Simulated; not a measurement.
One start relaxed at several levels (unnamed code in def2-TZVP with def2 ECPs; the program runs unrestricted): Sn(OH)3, multiplicity 2.

```xyz
7

Sn     0.2997     0.6266     0.4254
O      1.6162    -0.0947    -1.0969
H      2.2147    -0.8264    -0.8794
O     -0.1336    -1.0467     1.6377
H     -1.0793    -1.1362     1.8749
O     -1.5043     1.0797    -0.5311
H     -1.4134     1.3978    -1.4306
```
Charge 0, spin multiplicity 2.

Bonds are judged by distance (1.2 times the sum of covalent radii, 1.32 for bridging hydrogen, 1.5 where pieces are held stiffly; atoms across a flat four-ring of two O, N, S or halogen bridges, and doubly bridged s-block atoms, are not joined).

The multiplicity alone is fixed; the levels may sit in different spatial states.

```
level         first stationary point  lowering from it (kcal/mol)                                final structure  point group  O–Sn bonds (Å)  O–H bonds (Å)  lowest mode (cm⁻¹)  rough cost (core-s, shared machine)
------------  ----------------------  ---------------------------  ---------------------------------------------  -----------  --------------  -------------  ------------------  -----------------------------------
PBE                          minimum                          0.0  same bonds, pyramidal, angles summing to 317°           C3           2.011          0.975                  83                                  200
r2SCAN                       minimum                          0.0  same bonds, pyramidal, angles summing to 315°           C3           1.981          0.966                  66                                  400
B3LYP (VWN5)                 minimum                          0.0  same bonds, pyramidal, angles summing to 317°           C3           1.994          0.966                  86                                  300
PBE0                         minimum                          0.0  same bonds, pyramidal, angles summing to 318°           C3           1.972          0.963                  83                                  300
```

No other multiplicity that converged ends lower. Spin–orbit coupling is left out, which matters for heavy atoms.
PBE: At the end point <S²> = 0.75.
r2SCAN, B3LYP (VWN5), PBE0: At the end point <S²> = 0.76.
